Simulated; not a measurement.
## Cost against result

Saddle point of CH9BOSi, singlet (SiH₄O ([OH][SiH3]) + CH₅B ([BH2][CH3]) → BSiH₅O ([BH2][O][SiH3]) + CH₄; bonds formed: C2–H5; dative contacts that become bonds: B1–O6; bonds broken: B1–C2, H5–O6), PBE0-D4/def2-TZVP structure:

B1  (-0.304, -0.678, 0.692)
C2  (-0.928, 0.859, 1.253)
H3  (-1.091, -1.140, -0.093)
H4  (0.008, -1.333, 1.643)
H5  (0.205, 0.634, 0.475)
O6  (0.991, -0.133, -0.058)
Si7  (1.127, -0.337, -1.701)
H8  (-1.771, 0.344, 1.719)
H9  (-1.360, 1.575, 0.547)
H10  (-0.400, 1.386, 2.051)
H11  (2.405, 0.284, -2.123)
H12  (-0.007, 0.327, -2.396)
H13  (1.124, -1.788, -2.009)
(Å)

Barriers are electronic and count from the start structure reached by relaxing down the imaginary mode.

Computed with an electronic-structure code (basis: as named in each row); correlated methods freeze the cores. B3LYP uses VWN-RPA correlation. Extrapolation: Hartree–Fock as exp(−7.88 √X), correlation as X^−2.97.

Times are rough, for one single point on 4 threads of a shared host (Arm Neoverse N1).

The estimate by CCSD(T) at an estimated basis limit (MP2 extrapolated from triple and quadruple zeta, plus CCSD(T) − MP2 in triple zeta) is 111.4 kJ/mol.

```tsv
method	basis	time (s)	barrier (kJ/mol)	method less estimate
HF	STO-3G	under 1	285.3	173.9
PBE-D4	STO-3G	under 1	149.5	38.1
SPW92	def2-SVP	under 1	69.9	-41.5
B3LYP-D4	6-31G	1	130.4	19.0
PBE-D4	def2-SVP	1	82.1	-29.3
PBE0-D4	def2-SVP	1	97.3	-14.1
SPW92	def2-TZVPP	2	74.3	-37.1
PBE-D4	def2-TZVPP	3	85.6	-25.8
BLYP-D4	def2-TZVPP	4	97.9	-13.5
BHLYP-D4	def2-TZVPP	4	124.0	12.6
B3LYP-D4	def2-TZVPP	4	107.4	-4.0
PBE0-D4	def2-TZVPP	4	99.0	-12.4
CAM-B3LYP-D4	def2-TZVPP	4	109.9	-1.5
r2SCAN-D4	def2-TZVPP	6	93.9	-17.5
wB97M-V	def2-SVP	6	106.7	-4.7
CCSD(T)	def2-SVP	6	116.9	5.5
r2SCAN0-D4	def2-TZVPP	7	103.6	-7.8
B2PLYP	def2-TZVPP	8	107.5	-3.9
RPA on PBE	def2-TZVPP	8	110.5	-0.9
PBE-QIDH	def2-TZVPP	9	106.3	-5.1
wB97X-V	def2-TZVPP	12	108.9	-2.5
wB97M-V	def2-TZVPP	14	109.6	-1.8
B97M-V	def2-TZVPP	16	108.6	-2.8
MP2	def2-QZVPP	36	102.6	-8.8
CCSD(T)	def2-TZVPP	200	112.2	0.8
```

All methods are single points on the PBE0-D4 structures.

No T1 diagnostic of these runs exceeds 0.012.

The step is the kind of ligand exchange by which a precursor binds to a hydroxyl group, or is hydrolysed, in atomic layer deposition of oxides.

Labels in which every atom is bracketed show which atoms are joined, not bond orders.
